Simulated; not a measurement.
Question: Charge is removed step by step from the 4d down level of Cd, starting from [Kr] 4d(up 5, down 5) 5s2. Level of theory: scalar-relativistic Kohn-Sham, r2SCAN, spin-polarised, spherical densities, finite nucleus; meta-GGA in the generalised Kohn-Sham scheme; Fermi nuclear charge, rms radius 4.6087 fm (a radial shooting solver on a logarithmic mesh with Libxc functionals). At the starting occupation the eigenvalue is -12.195 eV. Estimate the energy to remove one whole electron from this level, the eigenvalue at the end, and how far E(n) bends from a straight line.

Answer: Delta-SCF 18.227 eV; final eigenvalue -24.588 eV; the deviation from the straight line is -1.551 eV at 0.5 electron removed, the largest on the grid computed. Slater's transition state (half an electron removed) gives 18.149 eV. Integrating minus the eigenvalue over the occupation (Janak's theorem) gives 18.229 eV. In this scalar-relativistic scheme the density is built from large components alone, so the theorem holds only approximately. The mean slope of the eigenvalue, de/dn, is 12.4 eV per electron.

Cost: 5 timed runs behind this took 0.21 to 0.22 s of wall time each (median 0.21 s), on one thread (processor not recorded).
